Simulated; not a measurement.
`[CH3][Y]([OH])[OH]` + H–F → `[CH3][Y]([OH])[F]` + H₂O at 600 K and 1 bar (ligand exchange at a Y–O bond).

Computed with an electronic-structure code on PBE0-D4/def2-TZVP structures; ΔE is electronic, products minus reactants. CBS: MP2 limit from def2 TZ/QZ plus the TZ coupled-cluster correction, frozen cores. This one scheme is used for every species. def2 core potentials past Kr. For Y outer-core shells are correlated without core-valence functions, which leaves a few kJ/mol of doubt a bond. Each species was taken in one conformer, which may not be the lowest.

```json
{"species": "`[CH3][Y]([OH])[OH]`", "CCSD(T)/CBS energy (Eh)": "-229.78557", "H − E (kJ/mol)": "217.7", "S (J/(mol·K))": "483.8"}
{"species": "H–F", "CCSD(T)/CBS energy (Eh)": "-100.39570", "H − E (kJ/mol)": "42.3", "S (J/(mol·K))": "194.0"}
{"species": "`[CH3][Y]([OH])[F]`", "CCSD(T)/CBS energy (Eh)": "-253.82257", "H − E (kJ/mol)": "183.2", "S (J/(mol·K))": "460.3"}
{"species": "H₂O", "CCSD(T)/CBS energy (Eh)": "-76.37941", "H − E (kJ/mol)": "76.8", "S (J/(mol·K))": "212.8"}
```

H − E and S are ideal-gas, rigid-rotor, harmonic terms from PBE0-D4/def2-TZVP, for one conformer and one mirror image of each species. 1 Eh = 2625.50 kJ/mol, R = 8.31446 J/(mol·K).

**Question.** By hand: ΔE, ΔH, ΔS and ΔG.

**Answer.** ΔE = (-253.82257) + (-76.37941) − (-229.78557) − (-100.39570) = -0.02071 Eh = -54.4 kJ/mol. Δ(H − E) = 183.2 + 76.8 − 217.7 − 42.3 = 0.0, so ΔH = -54.4 kJ/mol. ΔS = 460.3 + 212.8 − 483.8 − 194.0 = -4.7 J/(mol·K). ΔG = -54.4 − 600 × (-4.7)/1000 = -51.6 kJ/mol.

**Question.** By hand: the equilibrium constant, and the temperature at which ΔG would vanish if ΔH and ΔS stayed fixed.

**Answer.** log₁₀ K = −ΔG/(RT ln 10) = 4.5. ΔG = 0 at ΔH/ΔS = 11574 K, far beyond where these terms or the molecules hold.

The number of gas molecules stays the same, so ΔS is small and ΔH decides. A doubt of 5 kJ/mol in ΔE shifts log₁₀ K by 0.4 here. Other conformers and mirror images would add mixing entropy, several J/(mol·K) or more a flexible species. Modes under 60 cm⁻¹, often nearly free rotors, make the harmonic entropy too high. These are equilibria of isolated gas molecules and say nothing of rates. Largest T1 diagnostic: 0.014 (customary marks: 0.02 for closed shells, 0.045 for open ones).

Wall times of runs on species here (2 to 9 atoms): PBE0-D4/def2-TZVP relaxation (4 runs), 0.76 to 35 s each; PBE0-D4/def2-TZVP vibrational analysis (4 runs), 0.8 to 89 s each. They ran on 2 to 4 threads of Arm Neoverse V1 (where recorded). Some hosts were shared, so the times are rough. The program was a development build.
